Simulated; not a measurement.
## Molecular dynamics of H$_{10}$O$_{4}$Si$_{4}$

Input file:

```yaml
crystal:
  periodic: [false, false, false]
  atoms:
    - { symbol: Si, position_ang: [-0.288799, -0.177457, 0.366229] }
    - { symbol: O, position_ang: [-0.094645, -0.279166, 2.044823] }
    - { symbol: H, position_ang: [-0.496802, 0.584173, 2.394975] }
    - { symbol: O, position_ang: [1.115778, 0.179059, -0.462025] }
    - { symbol: Si, position_ang: [1.946302, -1.121836, -1.179718] }
    - { symbol: H, position_ang: [1.279078, -1.598931, -2.37794] }
    - { symbol: H, position_ang: [3.240515, -0.600622, -1.555309] }
    - { symbol: H, position_ang: [2.135167, -2.244316, -0.281094] }
    - { symbol: O, position_ang: [-1.394699, 1.054196, 0.139177] }
    - { symbol: Si, position_ang: [-1.942633, 1.398618, -1.427547] }
    - { symbol: H, position_ang: [-2.776607, 0.327594, -1.94025] }
    - { symbol: H, position_ang: [-2.730826, 2.606591, -1.332264] }
    - { symbol: H, position_ang: [-0.855503, 1.605015, -2.364026] }
    - { symbol: O, position_ang: [-0.759976, -1.677087, -0.205213] }
    - { symbol: Si, position_ang: [-1.565747, -2.737398, 0.843147] }
    - { symbol: H, position_ang: [-0.671914, -3.304185, 1.831916] }
    - { symbol: H, position_ang: [-2.671665, -2.096996, 1.527115] }
    - { symbol: H, position_ang: [-2.084124, -3.803351, 0.016104] }
basis:
  gaussian: { orbitals: STO-3G }
hamiltonian:
  xc: pbe0
  dispersion: d4
md:
  timestep: 4.0
  n_steps: 40
  ensemble: nve
  temperature: 1000.0
  initial_velocities: maxwell_boltzmann
  seed: 933526
```

Run as:

```bash
$ dft run input.yaml --threads 1 --pin off --max-ram 2048MiB --backend cpu --events-out ev --progress --plain --runs-dir out
```

It starts from a partly relaxed structure (largest force component 0.15 eV/Å).

Output, in part (warnings, step lines):

```
WARN: mean field -39286.36508007 eV, -1443.7472874378 hartree, gradient 1.2e-8 eV, S^2 0.000000; 0 other end points of the search recorded, 0 dependent functions left out; starts or descents were cut at the limit of passes or no minimum was shown, so a lower state may exist
WARN: mean field -39285.86605274 eV, -1443.7289485217 hartree, gradient 2.5e-6 eV, S^2 0.000000; 0 other end points of the search recorded, 0 dependent functions left out; starts or descents were cut at the limit of passes or no minimum was shown, so a lower state may exist
md step     0: t =     0.00 fs  T =  1000.0 K  F+E_penalty+E_count = -39365.97640959 eV  E_kin = 2.068160 eV  conserved = -39363.90824961 eV  (24 SCF iters)
[... lines left out ...]
Error: SIGTERM received: run cancelled behind 934 evaluations of the mean field
```

The steps, from the saved trajectory:

```csv
time (fs),T (K),potential energy less start (eV),conserved less start (meV/atom)
0,1000,0.000,0.00
4,736,2.782,124.25
8,31303,13.729,4244.46
12,137085,13.745,16399.45
16,169756,31.748,21153.50
20,320056,38.345,38789.11
24,378483,40.744,45635.53
28,380469,42.148,45941.71
32,381619,43.235,46134.28
36,391513,52.750,47799.62
40,393883,48.252,47822.05
44,455498,54.023,55222.09
48,600920,50.970,71761.08
52,592932,63.835,71558.10
56,592534,65.261,71591.51
60,656594,72.335,79344.89
64,848695,68.898,101225.94
68,847890,70.720,101234.67
72,846679,73.272,101237.27
76,845387,76.098,101245.82
80,844523,77.935,101248.62
84,844233,78.385,101240.33
88,843770,79.255,101235.48
92,843674,79.764,101252.75
```

The run was cut off at its time limit. The conserved energy changed by up to 100000 meV per atom, so the integration failed: the time step of 4 fs is too long for the fastest motions that this run met, and the later frames carry no physical meaning.

Parted: Si1–O2 1.69 → 8.86 Å, Si1–O4 1.67 → 2.58 Å, Si1–O14 1.67 → 4.03 Å, O2–H3 1.01 → 196.30 Å, Si5–H6 1.45 → 86.73 Å, Si5–H7 1.44 → 150.19 Å. Joined: Si10–O14 3.51 → 1.37 Å. It ends as H + H + H + H + H + H + H + H + H + H + O + O3Si4. Pairs count as bonded within 1.25 times the sum of covalent radii (0.12 Å more for H–H).

Last frame:

```xyz
18
Properties=species:S:1:pos:R:3
Si -0.014 -0.263 1.315
O 0.929 -5.047 -6.088
H -46.880 180.408 36.998
O 0.694 -2.445 0.128
Si 0.022 -2.769 -1.524
H -84.846 -14.138 12.297
H 135.957 58.747 -18.707
H 30.392 -35.612 23.282
O -1.384 -0.430 0.414
Si -2.168 -1.522 -1.034
H -18.475 -5.319 -2.183
H -15.933 120.610 -5.514
H 98.101 5.705 -34.404
O -2.551 -2.759 -0.582
Si 0.865 -5.289 -1.417
H -7.736 -13.312 -18.448
H -78.958 78.344 63.106
H -14.004 -25.164 95.995
```

Run time: 20 min on 1 thread of Arm Neoverse V2 (shared host), peak memory 0.29 GiB.
